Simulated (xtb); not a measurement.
C6H17NSi, charge +1, doublet, geometry from GFN2-xTB (a state made from the parent by changing its charge; the spin is typed, not shown lowest). Base run: GFN0-xTB in xtb 6.7.1.

Here is a job for xtb.
```
$ xtb mol.xyz --gfn 0 --chrg 1 --uhf 1 --json

# file mol.xyz
25

Si    -0.01280365     2.18879526    -0.18627917
N      0.02188909     0.41201922     0.05399972
C     -1.25029624    -0.20089596     0.27919509
C     -1.60004484    -1.29130814    -0.74056402
C     -1.42851966    -0.73997774     1.71408142
C      1.25981068    -0.28105033    -0.05624971
C      1.59330711    -0.50713150    -1.55674238
C      1.44402728    -1.57066339     0.72462556
H      1.37622806     2.57807104    -0.38024368
H     -0.60717396     2.66359622     1.06302803
H     -0.87901816     2.37253359    -1.34876903
H     -1.98432013     0.60553657     0.16200038
H     -0.97304555    -2.17269811    -0.65297651
H     -2.62843927    -1.59569639    -0.56350001
H     -1.52224493    -0.89469222    -1.74955941
H     -0.96311608    -1.70990601     1.84720966
H     -2.49340687    -0.84537688     1.90229303
H     -1.01760649    -0.03709723     2.43362875
H      2.02272035     0.42960777     0.29364505
H      0.93507282    -1.26376061    -1.97198634
H      1.48063350     0.41468404    -2.12064841
H      2.62189953    -0.84607625    -1.63594491
H      1.28686254    -1.40014775     1.78641229
H      2.46914550    -1.90638712     0.58580249
H      0.79213049    -2.37329626     0.39344317
```

The base run was repeated with changes; each row names its change, and settings that it needs were set with it.

```json
[
 {"change": "base", "ΔE vs base (kJ/mol)": "0.00"},
 {"change": "etemp = 1000", "ΔE vs base (kJ/mol)": "-0.01"},
 {"change": "file = coord", "ΔE vs base (kJ/mol)": "0.00"},
 {"change": "etemp = 3000", "ΔE vs base (kJ/mol)": "-4.66"},
 {"change": "acc = 30", "ΔE vs base (kJ/mol)": "0.00"}
]
```
